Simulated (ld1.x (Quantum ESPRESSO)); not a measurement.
Po: TM semilocal pseudisation with PBE, scalar-relativistic reference atom.

- Element: Po
- Generator: ld1.x (Quantum ESPRESSO) 7.5
- Type: norm-conserving Troullier–Martins (semilocal form)
- Functional: PBE
- Relativity: scalar-relativistic
- Frozen core: [Xe] 4f14
- Valence charge: 16
- Reference configuration: 5d10 6s2 6p4
- Partial waves: 6p (bound): rc 2.05 bohr; 5d (bound): rc 1.40 bohr; 6s (bound): rc 1.35 bohr
- Local potential: the s channel
- Core correction: Bessel-smoothed model core inside 0.70 bohr

Poles of the logarithmic derivatives, all-electron (AE) and pseudo (PS). s: poles at 0.9 (AE) and -0.1, 1.7 (PS) Ry. p: poles at 3.2 (AE) and 2.8 (PS) Ry. d: poles at -2.2 (AE) and -2.2 (PS) Ry. Test radius 2.25 bohr.

- Cutoffs needed: 120 Ry and 200 Ry (the cutoffs (Ry, on a coarse ladder) from which the occupation-weighted sum of valence levels, in a spherical-Bessel basis at the reference potential, stays within 10 and 1 mRy of its value at 400 Ry)
- Ghost test: no extra level below or beside the all-electron valence levels (p, d, s tested); the semilocal form is local in each channel, so this says nothing of the separable form that plane-wave codes build from it (spherical-Bessel basis up to 400 Ry, 20 bohr box)
- Largest excitation error: -116 meV (all-electron minus pseudo) for 5d10 6s0 6p6, out of 7 test configurations

Run time: the run behind this took 1.7 s on one thread (processor not recorded).
